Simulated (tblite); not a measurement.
C₅H₆Br₂Si.
SMILES with atom numbers: `[CH2:1]=[CH:2][Si@@H:3]([Br:4])[C:5]#[C:6][CH2:7][Br:8]` (hydrogens: H9, H10 on C1; H11 on C2; H12 on Si3; H13, H14 on C7)

Computed with GFN2-xTB (tblite), gas phase: L-BFGS steps from a force-field or distance-geometry start until the largest atomic force falls under 0.01 eV/Å.

Step 158: E = -642.0947 eV
```
atom  x, y, z in Å  |  force x, y, z in eV/Å
C1      3.1554   -0.4802   -0.0346   -0.063  -0.019   0.020
C2      2.0145   -0.7673    0.5749    0.030  -0.024  -0.032
Si3     0.8377    0.4865    1.3293   -0.001  -0.075   0.043
Br4     1.5558    2.5457    0.8572    0.023   0.035  -0.011
C5     -0.8271    0.3197    0.5522   -0.021  -0.031  -0.007
C6     -1.9056    0.1828    0.0322   -0.004   0.004  -0.014
C7     -3.2120    0.0109   -0.5354    0.003   0.012  -0.043
Br8    -4.5796   -0.1375    0.8934    0.019  -0.001  -0.036
H9      3.4948    0.5367   -0.1626    0.006  -0.016   0.012
H10     3.8017   -1.2449   -0.4396   -0.026   0.028   0.009
H11     1.7129   -1.8053    0.6696    0.042   0.054  -0.001
H12     0.7215    0.3978    2.7800    0.018   0.034  -0.014
H13    -3.4990    0.8706   -1.1466    0.005  -0.072   0.048
H14    -3.2714   -0.9156   -1.1120   -0.031   0.072   0.026
```

Step 159: E = -642.0954 eV
```
atom  x, y, z in Å  |  force x, y, z in eV/Å
C1      3.1451   -0.4751   -0.0445    0.033   0.001  -0.018
C2      2.0163   -0.7679    0.5801   -0.059  -0.023   0.013
Si3     0.8376    0.4805    1.3391   -0.009  -0.054   0.034
Br4     1.5540    2.5420    0.8698    0.016   0.027  -0.011
C5     -0.8262    0.3110    0.5599    0.014  -0.022   0.010
C6     -1.9022    0.1770    0.0347   -0.004  -0.006  -0.014
C7     -3.2068    0.0080   -0.5374    0.029   0.023  -0.023
Br8    -4.5819   -0.1056    0.8800   -0.026  -0.009   0.018
H9      3.4760    0.5429   -0.1780    0.018   0.015   0.000
H10     3.7921   -1.2357   -0.4543   -0.010   0.011  -0.002
H11     1.7247   -1.8065    0.6816    0.019   0.006   0.006
H12     0.7236    0.3922    2.7892    0.014   0.029  -0.002
H13    -3.4807    0.8603   -1.1607   -0.011  -0.011  -0.002
H14    -3.2721   -0.9234   -1.1015   -0.024   0.012  -0.009
```

Task: Estimate the geometry and energy of step 160. (The exact step hangs on the optimiser's Hessian estimate; all steps are aligned on step 159, rigid shifts and turns removed.)

Result: E = -642.0957 eV, largest force 0.051 eV/Å
```
atom  x, y, z in Å  |  force x, y, z in eV/Å
C1      3.1486   -0.4757   -0.0408    0.009   0.009   0.006
C2      2.0169   -0.7694    0.5790   -0.037  -0.010  -0.003
Si3     0.8376    0.4793    1.3360   -0.015  -0.039   0.030
Br4     1.5510    2.5417    0.8615    0.013   0.016  -0.009
C5     -0.8266    0.3069    0.5574    0.020  -0.018   0.012
C6     -1.9034    0.1765    0.0329   -0.002  -0.006  -0.008
C7     -3.2093    0.0097   -0.5366    0.040   0.011   0.008
Br8    -4.5809   -0.1110    0.8846   -0.020  -0.008   0.010
H9      3.4826    0.5424   -0.1679    0.010   0.009  -0.002
H10     3.7960   -1.2350   -0.4507   -0.001  -0.004  -0.009
H11     1.7222   -1.8075    0.6759    0.024   0.004   0.003
H12     0.7238    0.3968    2.7863    0.014   0.026   0.000
H13    -3.4843    0.8635   -1.1551   -0.025   0.020  -0.021
H14    -3.2749   -0.9187   -1.1044   -0.030  -0.010  -0.018
```

The energy changes by -0.0003 eV. The first-order estimate −F·Δx gives -0.0004 eV and the mean of the old and new forces, exact on a quadratic surface, -0.0004 eV. The step makes an angle of 82° with the force vector and moves no atom by more than 0.012 Å.

What follows is the cost of the whole relaxation. Time: 1.9 s of wall time. Hardware: an Arm Neoverse V2 with one thread, shared host with 192 logical CPUs at a one-minute load of 46.
